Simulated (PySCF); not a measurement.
How PBE and PBE0 compare on the dipole moment of molecules with a metal or metalloid centre.

Values in D, from PySCF. Where two bases are given, the first is that of PBE. PBE0 is a level with its own limits.

| system | basis | PBE | PBE0 | PBE − PBE0 |
|---|---|---|---|---|
| B(H)2(NMe2) singlet | def2-TZVP | 2.10 | 1.98 | 0.12 |
| Se(Cl)2 singlet | def2-TZVP | 0.97 | 1.06 | -0.09 |
| Al2(mu-Cl)2(Cl)4 singlet | def2-TZVP | 0.00 | 0.00 | 0.00 |
| Ga2(mu-F)2(Cl)4 singlet | def2-TZVP | 0.00 | 0.00 | 0.00 |
| Ga(Me)2(Cl) singlet | def2-TZVP | 2.72 | 2.82 | -0.10 |
| Cu(Cp)(CNMe) singlet | def2-SVP | 5.41 | 6.10 | -0.69 |
| B(Me)2(Ph) singlet | def2-SVP | 0.26 | 0.25 | 0.00 |
| In(All)(Me)2 singlet | def2-SVP | 1.05 | 1.03 | 0.02 |
| B(Me)2(iPr) singlet | def2-SVP | 0.15 | 0.14 | 0.01 |
| Si(H)(Et)(OMe)(OEt) singlet | def2-SVP | 1.43 | 1.59 | -0.16 |
| Ga(Vi)(OH)(NH2) singlet | def2-TZVP | 2.05 | 2.10 | -0.05 |
| Se(Et)(OMe) singlet | def2-TZVP | 1.55 | 1.65 | -0.10 |
| Sn(F)(Br)(Et)2 singlet | def2-SVP | 4.16 | 4.46 | -0.30 |
| B(H)(OMe)(SH) singlet | def2-TZVP | 0.79 | 0.71 | 0.08 |
| Cl[SiH2]/C=C/[Si](Cl)(Cl)Cl singlet | def2-TZVP | 1.23 | 1.34 | -0.11 |
| Ga(Cl)2(Ph) singlet | def2-TZVP | 3.49 | 3.52 | -0.04 |
| Al(Cl)(OH)2(NH3) singlet | def2-TZVP | 3.60 | 3.59 | 0.01 |
| B(H)(OH)(OiPr) singlet | def2-TZVP | 1.95 | 1.98 | -0.03 |
| C[SiH2]C[SiH2]Cl singlet | def2-TZVP | 1.72 | 1.79 | -0.07 |
| Ge(F)(Me)3 singlet | def2-TZVP | 2.45 | 2.58 | -0.13 |
| Al(Me)3(OMe2) singlet | def2-SVP | 4.58 | 4.73 | -0.15 |
| Ga(H)(OH)2 singlet | def2-TZVP | 1.64 | 1.77 | -0.13 |
| Si(F)3(I) singlet | def2-TZVP | 1.39 | 1.47 | -0.09 |
| In(SMe)3 singlet | def2-TZVP | 0.35 | 0.38 | -0.03 |

The mean difference from PBE0 is -0.08 D (median -0.06) and the mean absolute one 0.11 D (median 0.09); PBE lies above in 6 and below in 18 of 24 cases. It is closest for Ga2(mu-F)2(Cl)4 singlet (0.00), Al2(mu-Cl)2(Cl)4 singlet (0.00), B(Me)2(Ph) singlet (0.00) and furthest off for Cu(Cp)(CNMe) singlet (-0.69), Sn(F)(Br)(Et)2 singlet (-0.30), Si(H)(Et)(OMe)(OEt) singlet (-0.16).
